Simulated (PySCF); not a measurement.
## How methods differ on the ionisation energy of Po⁷⁰⁺

Po⁷⁰⁺ [Ne] 3s2 3p2 (3P) → Po⁷¹⁺ [Ne] 3s2 3p1 (2P), as a difference of total energies. Calculation: PySCF 2.14, in an even-tempered Gaussian basis (17 s from 22 bohr⁻², ratio 2.5; 12 p from 29 bohr⁻², ratio 2.5; 4 d from 110 bohr⁻², ratio 2.7; 4 f from 160 bohr⁻², ratio 2.7); scalar relativity by spin-free X2C-1e. Correlated levels: outer shells: 1s2 frozen; virtual orbitals above 40 to 60 times the deepest correlated orbital energy dropped. The calculations carry no spin-orbit coupling.

| method | ionisation energy (eV) |
| --- | --- |
| UHF | 8611.3 |
| LDA | 8611.8 |
| PBE | 8613.5 |
| PBE0 | 8613.3 |
| r2SCAN | 8614.2 |
| BHandHLYP | 8613.7 |
| PW91 | 8614.6 |
| MP2 (outer shells) | 8612.1 |
| SCS-MP2 (outer shells) | 8611.8 |

Spin-orbit coupling is strong in these open shells (close to jj coupling). The scalar numbers leave it out and a first-order estimate fails, so it can dominate the gap to the real levels.

Breit and QED terms and the two-electron picture change are absent.

For comparison: 9050 ± 60 eV (theoretical estimate listed by NIST; NIST Atomic Spectra Database, ionization energies).
